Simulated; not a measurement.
The lithium ion Li2+, 1 electrons, occupied as 2p1 (not the ground configuration).

Method: non-relativistic Kohn-Sham, TPSS, spin-polarised, spherical densities, point nucleus; open shells are filled with parallel spins first; meta-GGA in the generalised Kohn-Sham scheme; computed with a radial shooting solver on a logarithmic mesh with Libxc functionals.

Energy parts (hartree):
part                    energy
total                 -1.11799
kinetic                1.11222
electron-nucleus      -2.23702
Hartree                0.27151
exchange-correlation  -0.26471

Orbitals (lengths in bohr, moments of r in powers of bohr; <r^-3> diverges for s and p1/2):
orbital  occ.  eigenvalue (hartree)  <r^-3>    <r>
2p up       1              -0.92507   1.093  1.673

The highest occupied level is 2p up at -25.173 eV. The density falls to 0.001 e/bohr^3 at r = 2.95 bohr. Summed over all electrons, <r^2> = 3.361 bohr^2, which gives a Langevin (diamagnetic) susceptibility term of -2.66 x 10^-6 cm^3/mol.

Run time: the run behind this took 0.06 s of wall time on one thread (processor not recorded).
